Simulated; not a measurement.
Q: All-electron atom: Cn0.3+ in [Hg] 5f14 6p5.7 6d10 7s2 (fractional occupations, a model configuration). Calculated with a radial shooting solver on a logarithmic mesh with Libxc functionals: scalar-relativistic Kohn-Sham, SCAN, spin-unpolarised, spherical densities, finite nucleus; meta-GGA in the generalised Kohn-Sham scheme; Fermi nuclear charge, rms radius 6.07 fm (estimated from 0.836 A^(1/3) + 0.57 fm). Some entries of the table are withheld. Estimate them.

orbital,occ.,eigenvalue (hartree),<r> (bohr),<1/r> (bohr^-1)
1s,2,-7068.151,0.009808,187.1
2s,2,-1440.515,(1),44.21
2p,6,-1082.184,0.04155,31.39
3s,2,-386.6371,0.1075,15.74
3p,6,-290.8500,0.1172,12.29
3d,10,-232.5032,0.1083,11.04
4s,2,-110.6712,0.2294,6.867
4p,6,-79.64493,0.2574,5.589
4d,10,-57.35011,0.2661,4.993
4f,14,-36.69683,0.2528,4.627
5s,2,-28.65818,0.4540,3.239
5p,6,-18.39290,0.5241,2.656
5d,10,-10.26317,0.5908,2.272
6s,2,(2),0.9299,(3)
5f,14,-2.83597,0.7082,1.832
6p,5.7,-2.38747,1.167,1.124
7s,2,-0.45029,2.411,0.5264
6d,10,-0.42488,1.718,0.7545

A: 
(1) 2s <r> (bohr): 0.04117
(2) 6s eigenvalue (hartree): -5.10282
(3) 6s <1/r> (bohr^-1): 1.471

Run time: the calculation behind this took 0.19 s on one thread (processor not recorded).
